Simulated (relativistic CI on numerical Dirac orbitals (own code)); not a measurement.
Calculated levels, Db50+

These numbers are calculated, not measured: Dirac-Coulomb-Breit CI, KLI orbitals optimised for each configuration, a model potential for QED, unscaled Slater integrals (own radial code, finite nucleus).

Configurations in the expansion (outside the closed core [Ar] 3d10): 4s2.4p6.4d10.4f9, 4s2.4p6.4d9.4f10, 4s2.4p6.4d8.4f11, 4s2.4p6.4d10.4f8.5s, 4s2.4p5.4d10.4f10, 4s2.4p6.4d10.4f7.5s2, 4s2.4p6.4d10.4f8.5p, 4s2.4p6.4d10.4f8.5d, 4s.4p6.4d10.4f10, 4p6.4d10.4f11, 4s.4p5.4d10.4f11, 4p6.4d10.4f9.5s2. Levels of other configurations are missing.

The lowest level is 4s2.4p6.4d10.4f9 4I°_15/2, with 39 % of that term; Hund's rules for 4s2.4p6.4d10.4f9 give 6H° with J = 15/2, of which the calculation keeps J, while another term leads.

| No. | Configuration | Term | J | E (cm⁻¹) | % | Lifetime (s) |
| --- | --- | --- | --- | --- | --- | --- |
| 1 | 4s2.4p6.4d10.4f9 | 4I° | 15/2 | 0 | 39 |  |
| 2 | 4s2.4p6.4d10.4f9 | 4F° | 9/2 | 36896 | 35 |  |
| 3 | 4s2.4p6.4d10.4f9 | 4G° | 11/2 | 52497 | 40 | 4.51e+00 |
| 4 | 4s2.4p6.4d10.4f9 | 2P° | 3/2 | 68449 | 28 |  |
| 5 | 4s2.4p6.4d10.4f9 | 2D° | 5/2 | 117764 | 29 | 4.23e-02 |
| 6 | 4s2.4p6.4d10.4f9 | 2F° | 7/2 | 138755 | 31 | 1.56e-01 |
| 7 | 4s2.4p6.4d10.4f9 | 6H° | 13/2 | 199002 | 54 | 3.62e-06 |
| 8 | 4s2.4p6.4d10.4f9 | 6H° | 15/2 | 210762 | 40 | 4.37e-06 |
| 9 | 4s2.4p6.4d10.4f9 | 6F° | 11/2 | 225795 | 40 | 8.44e-06 |
| 10 | 4s2.4p6.4d10.4f9 | 4F° | 7/2 | 231019 | 34 | 3.71e-06 |
| 11 | 4s2.4p6.4d10.4f9 | 6F° | 9/2 | 235309 | 26 | 3.93e-06 |
| 12 | 4s2.4p6.4d10.4f9 | 4K° | 17/2 | 245353 | 47 | 1.87e-05 |
| 13 | 4s2.4p6.4d10.4f9 | 4D° | 1/2 | 251733 | 53 | 4.29e-06 |
| 14 | 4s2.4p6.4d10.4f9 | 4M° | 21/2 | 253119 | 54 |  |
| 15 | 4s2.4p6.4d10.4f9 | 4L° | 19/2 | 255255 | 49 | 1.03e-01 |
| 16 | 4s2.4p6.4d10.4f9 | 4D° | 5/2 | 258188 | 43 | 6.43e-06 |
| 17 | 4s2.4p6.4d10.4f9 | 4H° | 13/2 | 277568 | 33 | 1.33e-05 |
| 18 | 4s2.4p6.4d10.4f9 | 2I° | 11/2 | 281722 | 25 | 5.81e-06 |
| 19 | 4s2.4p6.4d10.4f9 | 2H° | 9/2 | 284103 | 26 | 5.31e-06 |
| 20 | 4s2.4p6.4d10.4f9 | 4G° | 5/2 | 289424 | 26 | 5.02e-06 |
| 21 | 4s2.4p6.4d10.4f9 | 4P° | 3/2 | 295124 | 31 | 5.09e-06 |
| 22 | 4s2.4p6.4d10.4f9 | 2K° | 15/2 | 298951 | 42 | 3.09e-04 |
| 23 | 4s2.4p6.4d10.4f9 | 2F° | 7/2 | 305423 | 28 | 2.03e-05 |
| 24 | 4s2.4p6.4d10.4f9 | 2H° | 9/2 | 306272 | 37 | 5.89e-05 |
| 25 | 4s2.4p6.4d10.4f9 | 2D° | 3/2 | 313740 | 37 | 3.79e-05 |
| 26 | 4s2.4p6.4d10.4f9 | 2F° | 5/2 | 315495 | 34 | 3.77e-05 |
| 27 | 4s2.4p6.4d10.4f9 | 4G° | 7/2 | 320848 | 28 | 8.47e-06 |
| 28 | 4s2.4p6.4d10.4f9 | 2H° | 11/2 | 326071 | 34 | 3.19e-05 |
| 29 | 4s2.4p6.4d10.4f9 | 2I° | 13/2 | 334038 | 42 | 1.45e-05 |
| 30 | 4s2.4p6.4d10.4f9 | 2L° | 17/2 | 362196 | 44 | 2.50e-04 |

Energies count from the lowest computed level; ° marks odd parity; lifetimes are radiative, by E1, M1, E2, M2 decay to levels of this space only; some are left blank where a channel outside the calculation adds to the decay or the decay crosses a small, uncertain gap.

The mean weight of the leading LS term, summed over parents, in these 30 levels is 37 %, and that of the leading jj configuration (from the same eigenvectors) 94 %, so jj coupling describes them better and the LS labels are nominal.

At this charge energies of transitions that change n are usually good to better than 1 %, and those within a shell (Δn = 0) to a few per cent.

LS names give the leading component of a level, which can be under half, so a name can repeat, a term be missing and a line seem to break the LS rules.

Cost: the run behind this took 21 s of wall time on one thread (processor not recorded).
